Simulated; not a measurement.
CH5NO3W, SMILES `C[O][W]([NH2])(=[O])=[O]`. Total charge 0; spin multiplicity 1. W takes the def2 core potential.

Cartesian coordinates in Å:
```
C -1.443 -1.584 -0.385
O -0.549 -0.506 -0.504
W 0.389 0.682 0.588
N 1.783 1.564 -0.439
O -0.678 1.871 1.200
O 1.102 -0.182 1.879
H -2.433 -1.223 -0.091
H -1.086 -2.303 0.358
H -1.520 -2.080 -1.355
H 1.690 2.498 -0.808
H 2.745 1.261 -0.441
```

Q: List the harmonic frequencies (cm⁻¹, unscaled) at PBE0-D4/def2-TZVP. (Best estimate.)

A: Computed: 8i, 90, 93, 206, 213, 233, 281, 332, 337, 449, 585, 675, 715, 999, 1038, 1164, 1174, 1192, 1476, 1489, 1491, 1548, 3033, 3110, 3122, 3585, 3686.

Wall times of runs on this molecule (11 atoms): PBE0-D4/def2-TZVP relaxation, 39 s; PBE0-D4/def2-TZVP vibrational analysis, 2.1 min. They ran on 4 threads of Intel Xeon 6975P-C. The hosts were shared, and the program was a development build.
